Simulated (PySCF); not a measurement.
PySCF input (BP86/def2-TZVPD):

```python
from pyscf import gto, scf, dft

mol = gto.M(
    atom='''
    Rb   -0.00000000   -0.00000000   -2.05688587
    I     0.00000000    0.00000000    1.43593919
    ''',
    basis='def2-tzvpd',
    ecp='def2-tzvp',
    charge=-1,
    spin=1,
    symmetry='C2v',
    verbose=4,
)

mf = dft.UKS(mol, xc='bp86').density_fit(auxbasis='def2-universal-jkfit')
mf.grids.level = 3
mf.conv_tol = 1e-9
mf.max_cycle = 100
mf.max_memory = 1500
mf.kernel()
if not mf.converged:
    mf = mf.newton()
    mf.kernel(mf.make_rdm1())
mf.analyze()
```

Output:

```
PySCF version 2.14.0

[INPUT] verbose = 4
[INPUT] num. atoms = 2
[INPUT] num. electrons = 35
[INPUT] charge = -1
[INPUT] spin (= nelec alpha-beta = 2S) = 1
[INPUT] symmetry C2v subgroup None
[INPUT] Mole.unit = angstrom
[INPUT] Symbol           X                Y                Z      unit          X                Y                Z       unit  Magmom
[INPUT]  1 Rb     0.000000000000   0.000000000000  -2.056885870000 AA    0.000000000000   0.000000000000  -3.886950963788 Bohr   0.0
[INPUT]  2 I      0.000000000000   0.000000000000   1.435939190000 AA    0.000000000000   0.000000000000   2.713531800630 Bohr   0.0

nuclear repulsion = 34.0884156554351
point group symmetry = Coov, use subgroup C2v
symmetry origin: [ 0.00000000e+00  0.00000000e+00 -2.51963475e-09]
symmetry axis x: [1. 0. 0.]
symmetry axis y: [0. 1. 0.]
symmetry axis z: [0. 0. 1.]
num. orbitals of irrep A1 = 41
num. orbitals of irrep A2 = 9
num. orbitals of irrep B1 = 21
num. orbitals of irrep B2 = 21
number of shells = 32
number of NR pGTOs = 147
number of NR cGTOs = 92
basis = def2-tzvpd
ecp = def2-tzvp

******** <class 'pyscf.df.df_jk.DFSymAdaptedUKS'> ********
method = DFSymAdaptedUKS
initial guess = minao
damping factor = 0
level_shift factor = 0
DIIS = <class 'pyscf.scf.diis.CDIIS'>
diis_start_cycle = 1
diis_space = 8
diis_damp = 0
SCF conv_tol = 1e-09
SCF conv_tol_grad = None
SCF max_cycles = 100
direct_scf = False
number electrons alpha = 18  beta = 17
XC library pyscf.dft.libxc version 7.1.2
    S. Lehtola, C. Steigemann, M. J. T. Oliveira, and M. A. L. Marques,  SoftwareX 7, 1–5 (2018)
XC functionals = bp86
    A. D. Becke,  Phys. Rev. A 38, 3098 (1988)
    J. P. Perdew,  Phys. Rev. B 33, 8822 (1986)
    J. P. Perdew,  Phys. Rev. B 34, 7406–7406 (1986)
radial grids:
    Treutler-Ahlrichs [JCP 102, 346 (1995); DOI:10.1063/1.469408] (M4) radial grids

becke partition: Becke, JCP 88, 2547 (1988); DOI:10.1063/1.454033
pruning grids: <function nwchem_prune>
grids dens level: 3
symmetrized grids: C2v
atomic radii adjust function: <function treutler_atomic_radii_adjust>
small_rho_cutoff = 0
Freeze 0 electrons in irreps []
    35 free electrons in irreps A1 A2 B1 B2
[...]
beta  HOMO (B2) = -0.0534268551688841  LUMO (A1) = 0.0398777218808775
  HOMO = 0.0195880681504  LUMO = 0.0398777218809  gap/eV = 0.55211
Extra cycle  E= -322.089848387891  delta_E= -1.24e-11  |g|= 3.53e-06  |ddm|= 3.86e-05
converged SCF energy = -322.089848387891  <S^2> = 0.75009831  2S+1 = 2.0000983
**** SCF Summaries ****
Total Energy =                        -322.089848387890811
Nuclear Repulsion Energy =              34.088415655435092
One-electron Energy =                 -632.358964930607044
Two-electron Energy =                  276.180700887281148
Two-electron Coulomb Energy =          302.455749001804918
DFT Exchange-Correlation Energy =      -26.275048114523749
HOMO-LUMO gap [eV] =                     0.552109599872453
Wave-function symmetry = A1
alpha occupancy for each irrep:     A1   A2   B1   B2
                                     9    1    4    4
beta  occupancy for each irrep:     A1   A2   B1   B2
                                     8    1    4    4
**** MO energy ****
alpha MO #1 (A1 #1), energy= -6.40061305307098 occ= 1
alpha MO #2 (A1 #2), energy= -4.46046244238823 occ= 1
alpha MO #3 (B1 #1), energy= -4.45990123412667 occ= 1
alpha MO #4 (B2 #1), energy= -4.45990123412666 occ= 1
alpha MO #5 (A1 #3), energy= -1.59817722018729 occ= 1
alpha MO #6 (B1 #2), energy= -1.5979448499 occ= 1
alpha MO #7 (B2 #2), energy= -1.59794484989999 occ= 1
alpha MO #8 (A2 #1), energy= -1.59739612077954 occ= 1
alpha MO #9 (A1 #4), energy= -1.59737238963381 occ= 1
alpha MO #10 (A1 #5), energy= -1.06276793332531 occ= 1
alpha MO #11 (B1 #3), energy= -0.466935434760989 occ= 1
alpha MO #12 (B2 #3), energy= -0.466935434760988 occ= 1
alpha MO #13 (A1 #6), energy= -0.463049119818228 occ= 1
alpha MO #14 (A1 #7), energy= -0.419590337696702 occ= 1
alpha MO #15 (A1 #8), energy= -0.0620773618923955 occ= 1
alpha MO #16 (B1 #4), energy= -0.0535649897731272 occ= 1
alpha MO #17 (B2 #4), energy= -0.0535649897731245 occ= 1
alpha MO #18 (A1 #9), energy= 0.019588068150389 occ= 1
alpha MO #19 (B1 #5), energy= 0.0548344800547609 occ= 0
alpha MO #20 (B2 #5), energy= 0.05483448005476 occ= 0
alpha MO #21 (A1 #10), energy= 0.0647061962426845 occ= 0
alpha MO #22 (A2 #2), energy= 0.0809266782592806 occ= 0
alpha MO #23 (A1 #11), energy= 0.0809267714683806 occ= 0
alpha MO #24 (B1 #6), energy= 0.0884013894477045 occ= 0
alpha MO #25 (B2 #6), energy= 0.0884013894477036 occ= 0
alpha MO #26 (A1 #12), energy= 0.088844998297243 occ= 0
alpha MO #27 (A1 #13), energy= 0.100797138534846 occ= 0
alpha MO #28 (A1 #14), energy= 0.121880425169579 occ= 0
alpha MO #29 (B1 #7), energy= 0.132930020713229 occ= 0
alpha MO #30 (B2 #7), energy= 0.13293002071323 occ= 0
alpha MO #31 (A1 #15), energy= 0.142982028093979 occ= 0
alpha MO #32 (A2 #3), energy= 0.142983109570156 occ= 0
alpha MO #33 (B1 #8), energy= 0.147678704325659 occ= 0
alpha MO #34 (B2 #8), energy= 0.147678704325671 occ= 0
alpha MO #35 (A1 #16), energy= 0.152131786276603 occ= 0
alpha MO #36 (B1 #9), energy= 0.160960086024215 occ= 0
alpha MO #37 (B2 #9), energy= 0.160960086024217 occ= 0
alpha MO #38 (A1 #17), energy= 0.202504929989445 occ= 0
alpha MO #39 (A2 #4), energy= 0.22274056377701 occ= 0
alpha MO #40 (A1 #18), energy= 0.222741842025147 occ= 0
alpha MO #41 (A1 #19), energy= 0.238807589683458 occ= 0
alpha MO #42 (A1 #20), energy= 0.253086166480543 occ= 0
alpha MO #43 (B1 #10), energy= 0.261700252683934 occ= 0
alpha MO #44 (B2 #10), energy= 0.261700252683941 occ= 0
alpha MO #45 (A1 #21), energy= 0.384289454635124 occ= 0
alpha MO #46 (B1 #11), energy= 0.394888979107219 occ= 0
alpha MO #47 (B2 #11), energy= 0.394888979107266 occ= 0
alpha MO #48 (A2 #5), energy= 0.410443571367288 occ= 0
alpha MO #49 (A1 #22), energy= 0.410443608596379 occ= 0
alpha MO #50 (B1 #12), energy= 0.421103303134401 occ= 0
alpha MO #51 (B2 #12), energy= 0.421103303134407 occ= 0
alpha MO #52 (A2 #6), energy= 0.499982673054854 occ= 0
alpha MO #53 (A1 #23), energy= 0.499984279478501 occ= 0
alpha MO #54 (A1 #24), energy= 0.520606988452979 occ= 0
alpha MO #55 (B1 #13), energy= 0.522591639737322 occ= 0
alpha MO #56 (B2 #13), energy= 0.522591639737339 occ= 0
alpha MO #57 (A1 #25), energy= 0.538190629173897 occ= 0
alpha MO #58 (B1 #14), energy= 0.626294783291029 occ= 0
alpha MO #59 (B2 #14), energy= 0.626294783291044 occ= 0
alpha MO #60 (A1 #26), energy= 0.682489244478012 occ= 0
alpha MO #61 (A1 #27), energy= 0.750927083290143 occ= 0
alpha MO #62 (A1 #28), energy= 0.791197352169334 occ= 0
alpha MO #63 (A2 #7), energy= 1.00463696788316 occ= 0
alpha MO #64 (A1 #29), energy= 1.00464332988009 occ= 0
alpha MO #65 (B1 #15), energy= 1.00623712336262 occ= 0
alpha MO #66 (B2 #15), energy= 1.00623712336262 occ= 0
alpha MO #67 (B1 #16), energy= 1.00669409561095 occ= 0
alpha MO #68 (B2 #16), energy= 1.00669409561094 occ= 0
alpha MO #69 (A1 #30), energy= 1.04996905727663 occ= 0
alpha MO #70 (B1 #17), energy= 1.35089272570597 occ= 0
alpha MO #71 (B2 #17), energy= 1.35089272570605 occ= 0
alpha MO #72 (A1 #31), energy= 1.45285571203938 occ= 0
alpha MO #73 (A2 #8), energy= 1.61494790398613 occ= 0
alpha MO #74 (A1 #32), energy= 1.61496694210058 occ= 0
alpha MO #75 (B1 #18), energy= 1.6369384550609 occ= 0
alpha MO #76 (B2 #18), energy= 1.63693845506089 occ= 0
alpha MO #77 (A1 #33), energy= 1.67669379929319 occ= 0
alpha MO #78 (A2 #9), energy= 3.14082539750934 occ= 0
alpha MO #79 (A1 #34), energy= 3.14109842986294 occ= 0
alpha MO #80 (B1 #19), energy= 3.14157978433826 occ= 0
alpha MO #81 (B2 #19), energy= 3.14157978433826 occ= 0
alpha MO #82 (B1 #20), energy= 3.14186507603724 occ= 0
alpha MO #83 (B2 #20), energy= 3.14186507603724 occ= 0
alpha MO #84 (A1 #35), energy= 3.15455150342186 occ= 0
alpha MO #85 (A1 #36), energy= 4.33864890107998 occ= 0
alpha MO #86 (A1 #37), energy= 12.9710284768313 occ= 0
alpha MO #87 (B1 #21), energy= 34.6194805618919 occ= 0
alpha MO #88 (B2 #21), energy= 34.6194805618918 occ= 0
alpha MO #89 (A1 #38), energy= 34.6990719563596 occ= 0
alpha MO #90 (A1 #39), energy= 39.6712554109289 occ= 0
alpha MO #91 (A1 #40), energy= 42.7777942883235 occ= 0
alpha MO #92 (A1 #41), energy= 118.824334074508 occ= 0
beta  MO #1 (A1 #1), energy= -6.40055622994739 occ= 1
beta  MO #2 (A1 #2), energy= -4.46035680946732 occ= 1
beta  MO #3 (B1 #1), energy= -4.45986733650258 occ= 1
beta  MO #4 (B2 #1), energy= -4.45986733650257 occ= 1
beta  MO #5 (A1 #3), energy= -1.5980391982045 occ= 1
beta  MO #6 (B1 #2), energy= -1.5978324176354 occ= 1
beta  MO #7 (B2 #2), energy= -1.59783241763539 occ= 1
beta  MO #8 (A2 #1), energy= -1.59735973792282 occ= 1
beta  MO #9 (A1 #4), energy= -1.59733599990767 occ= 1
beta  MO #10 (A1 #5), energy= -1.06180505603376 occ= 1
[...]
```
